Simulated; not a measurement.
C3H12InN3, SMILES `C[NH][In]([NH]C)[NH]C`, relaxed with RKS PBE0-D4/def2-TZVP in the Gaussian-basis code of the program from a GFN2-xTB geometry. The force threshold is 0.005 eV/Å; the program also tests the step.

The species carries charge 0 and has multiplicity 1. In takes the def2 core potential.

Start:

```xyz
19

C     2.646    0.820    1.172
N     1.542    1.331    0.378
In    0.131   -0.091   -0.288
N    -1.718    0.661   -0.979
C    -1.742    2.061   -1.368
N     0.092   -1.928    0.748
C    -1.071   -2.773    0.543
H     3.417    0.297    0.589
H     3.129    1.654    1.693
H     2.248    0.133    1.921
H     1.915    1.876   -0.397
H    -2.082    0.098   -1.745
H    -1.242    2.646   -0.594
H    -1.259    2.269   -2.333
H    -2.783    2.396   -1.436
H     0.934   -2.471    0.567
H    -1.967   -2.152    0.602
H    -1.075   -3.308   -0.416
H    -1.117   -3.519    1.344
```

```tsv
step	energy (eV)	largest force (eV/Å)	largest move (Å)
1	-12944.0327	1.004	0.000
2	-12944.2396	0.522	0.113
3	-12944.2910	0.508	0.138
4	-12944.2991	0.463	0.200
5	-12944.3219	0.047	0.089
6	-12944.3225	0.037	0.016
7	-12944.3228	0.005	0.012
8	-12944.3228	0.002	0.005
```

End:

```xyz
19

C     2.755    0.787    1.099
N     1.513    1.235    0.508
In   -0.001    0.000    0.000
N    -1.651    0.763   -0.878
C    -1.704    2.070   -1.495
N    -0.056   -1.867    0.764
C    -1.068   -2.845    0.433
H     3.512    0.451    0.375
H     3.213    1.579    1.704
H     2.567   -0.049    1.778
H     1.638    2.058   -0.059
H    -2.273    0.107   -1.323
H    -1.088    2.776   -0.931
H    -1.356    2.099   -2.538
H    -2.725    2.472   -1.482
H     0.830   -2.296    0.981
H    -2.035   -2.352    0.293
H    -0.865   -3.423   -0.481
H    -1.205   -3.565    1.250
```

Run time 21 s (2 threads of an AMD EPYC 7R13 on a shared host and a share of an NVIDIA H100 80 GB); peak host memory 0.94 GiB.
